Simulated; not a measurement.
Pb V, configuration [Xe] 4f14 5d8 5f2 (not the ground configuration).

Calculated with a radial shooting solver on a logarithmic mesh with Libxc functionals: scalar-relativistic Kohn-Sham, SOGGA, spin-polarised, spherical densities, point nucleus; open shells are filled with parallel spins first (spin-orbit coupling, left out, can overturn this in heavy ions).

Energy parts (eV):
total: -567870.43
kinetic: 642060.07
electron-nucleus: -1414022.63
Hartree: 214385.31
exchange-correlation: -10293.18

Orbitals (lengths in bohr, moments of r in powers of bohr; r(max) is where P^2 peaks):
\begin{tabular}{lrrr}
orbital & occ. & eigenvalue (eV) & r(max) \\ \hline
1s up & 1 & -88164.91 & 0.009841 \\
1s down & 1 & -88164.91 & 0.009841 \\
2s up & 1 & -15815.86 & 0.05715 \\
2s down & 1 & -15815.64 & 0.05715 \\
2p up & 3 & -13573.55 & 0.04761 \\
2p down & 3 & -13573.37 & 0.04761 \\
3s up & 1 & -3838.811 & 0.1612 \\
3s down & 1 & -3838.669 & 0.1612 \\
3p up & 3 & -3196.046 & 0.1613 \\
3p down & 3 & -3195.895 & 0.1613 \\
3d up & 5 & -2540.922 & 0.1314 \\
3d down & 5 & -2540.723 & 0.1314 \\
4s up & 1 & -911.8955 & 0.3622 \\
4s down & 1 & -911.6432 & 0.3623 \\
4p up & 3 & -701.2408 & 0.3824 \\
4p down & 3 & -701.0030 & 0.3824 \\
4d up & 5 & -457.6306 & 0.3883 \\
4d down & 5 & -457.3588 & 0.3884 \\
4f up & 7 & -188.5471 & 0.3495 \\
4f down & 7 & -188.1958 & 0.3495 \\
5s up & 1 & -198.9518 & 0.7875 \\
5s down & 1 & -197.5077 & 0.7861 \\
5p up & 3 & -139.9337 & 0.8784 \\
5p down & 3 & -138.1278 & 0.8762 \\
5d up & 5 & -72.8946 & 1.050 \\
5d down & 3 & -70.6092 & 1.045 \\
5f up & 2 & -23.3210 & 2.012 \\
6s up & 0 & -54.8759 & 1.782 \\
6s down & 0 & -52.2471 & 1.779 \\
6p up & 0 & -40.9617 & 2.113 \\
6p down & 0 & -38.4189 & 2.120 \\
6d up & 0 & -25.6469 & 2.860 \\
6f up & 0 & -13.0168 & 5.188 \\
\end{tabular}

The highest occupied level is 5f up at -23.321 eV. The configuration is held as typed, so some empty levels lie below it. Spin moment in Bohr magnetons: 4.

Time and hardware: the run behind this took 0.47 s of wall time on one thread (processor not recorded).
